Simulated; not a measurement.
HfCp2(NCS)2 (C12H10HfN2S2). Total charge 0; singlet. Geometry PBE-D4/def2-SVP; atoms count from 1.

| atom | x (Å) | y (Å) | z (Å) |
| --- | --- | --- | --- |
| Hf1 | 0.098 | -0.191 | -0.010 |
| C2 | -1.273 | 1.287 | 1.516 |
| C3 | -0.259 | 0.706 | 2.330 |
| C4 | -0.514 | -0.699 | 2.415 |
| C5 | -1.677 | -0.983 | 1.650 |
| C6 | -2.140 | 0.240 | 1.075 |
| H7 | -1.378 | 2.353 | 1.280 |
| H8 | 0.571 | 1.239 | 2.812 |
| H9 | 0.099 | -1.431 | 2.955 |
| H10 | -2.121 | -1.973 | 1.498 |
| H11 | -3.023 | 0.355 | 0.433 |
| C12 | -0.577 | 1.660 | -1.588 |
| C13 | -0.262 | 0.546 | -2.416 |
| C14 | 1.135 | 0.278 | -2.285 |
| C15 | 1.687 | 1.242 | -1.393 |
| C16 | 0.632 | 2.089 | -0.948 |
| H17 | -1.566 | 2.121 | -1.478 |
| H18 | -0.970 | -0.024 | -3.029 |
| H19 | 1.682 | -0.538 | -2.774 |
| H20 | 2.736 | 1.300 | -1.079 |
| H21 | 0.735 | 2.939 | -0.262 |
| N22 | 1.962 | -0.790 | 0.721 |
| C23 | 3.048 | -1.062 | 1.182 |
| S24 | 4.478 | -1.422 | 1.785 |
| N25 | -0.548 | -1.983 | -0.870 |
| C26 | -0.988 | -2.976 | -1.407 |
| S27 | -1.568 | -4.282 | -2.111 |

In the def2 sets Hf takes a core potential; there is no spin–orbit coupling. Single mean-field runs in def2-TZVP are fitted with def2-universal-jkfit.

(1) Estimate the Mulliken populations from the PBE0/def2-TZVP orbitals of the program.

(2) And the Mayer bond orders between heavy atoms (over 0.3)?

## Answers

(1) 
```
atom  charge (e)  d electrons
 Hf1        0.60         2.07
  C2       -0.13            –
  C3       -0.11            –
  C4       -0.14            –
  C5       -0.14            –
  C6       -0.16            –
  H7        0.15            –
  H8        0.16            –
  H9        0.16            –
 H10        0.16            –
 H11        0.15            –
 C12       -0.12            –
 C13       -0.13            –
 C14       -0.12            –
 C15       -0.14            –
 C16       -0.16            –
 H17        0.15            –
 H18        0.16            –
 H19        0.16            –
 H20        0.16            –
 H21        0.15            –
 N22       -0.28            –
 C23        0.08            –
 S24       -0.20            –
 N25       -0.29            –
 C26        0.08            –
 S27       -0.20            –
```
Mulliken values depend strongly on the basis.

(2) Hf1–C2 0.35 (2.53 Å); Hf1–C3 0.34 (2.53 Å); Hf1–C4 0.31 (2.55 Å); Hf1–C5 0.30 (2.56 Å); Hf1–C6 0.34 (2.52 Å); Hf1–C12 0.35 (2.52 Å); Hf1–C13 0.33 (2.54 Å); Hf1–C14 0.33 (2.54 Å); Hf1–C15 0.32 (2.55 Å); Hf1–C16 0.35 (2.52 Å); Hf1–N22 0.91 (2.09 Å); Hf1–N25 0.91 (2.09 Å); C2–C3 1.26 (1.42 Å); C2–C6 1.21 (1.43 Å); C3–C4 1.23 (1.43 Å); C4–C5 1.34 (1.42 Å); C5–C6 1.27 (1.43 Å); C12–C13 1.28 (1.42 Å); C12–C16 1.19 (1.43 Å); C13–C14 1.24 (1.43 Å); C14–C15 1.28 (1.42 Å); C15–C16 1.29 (1.42 Å); N22–C23 2.03 (1.21 Å); C23–S24 2.06 (1.59 Å); N25–C26 2.03 (1.21 Å); C26–S27 2.06 (1.59 Å).
